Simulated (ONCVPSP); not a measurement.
# Building the ONCV potential for indium (In) (PBE, scalar-relativistic).

ONCVPSP 4.0.1 input, shortened (lines: element, Z, core and valence counts, functional; n l f; lmax; l rc ep ncon nbas qcut; lloc lpopt rc5 dvloc0; l nproj debl; icmod fcfact rcfact), PBE, scalar-relativistic:

```
  In 49.00    6    5        4      upf
    1    0    2.00
    2    0    2.00
    2    1    6.00
    3    0    2.00
    3    1    6.00
    3    2   10.00
    4    0    2.00
    4    1    6.00
    4    2   10.00
    5    0    2.00
    5    1    1.00
    2
    0    1.40    0.00    4    7   10.80
    1    1.30    0.00    4    8   11.30
    2    1.15    0.00    4    7    7.20
    4    5    0.85    2.00
    0    2    2.90
    1    2    1.60
    2    2    3.80
    0    0.00    0.00
```

All-electron outer shells of the reference configuration (PBE, scalar-relativistic, ld1.x):

```tsv
shell	level (eV)	outermost node (bohr)	outermost maximum (bohr)
3p	-649.14	0.14	0.31
3d	-432.71	–	0.26
4s	-119.66	0.41	0.77
4p	-78.13	0.42	0.82
4d	-18.62	0.40	0.94
5s	-8.21	1.02	2.16
5p	-2.52	1.14	2.85
```

Results:

```json
{"Cutoffs needed": "108 Ha and 131 Ha (the cutoffs (Ha) at which the residual kinetic energy of the hardest occupied pseudo-wave falls to 1 and 0.1 mHa per electron)", "Ghost test": "no bound ghost flagged; GHOST(+) flagged for s at 207.6 eV", "Configuration tests": "1 of 4 tests not solved or not reliable"}
```

Generation and tests took about 3.7 s on one core of a shared server CPU.
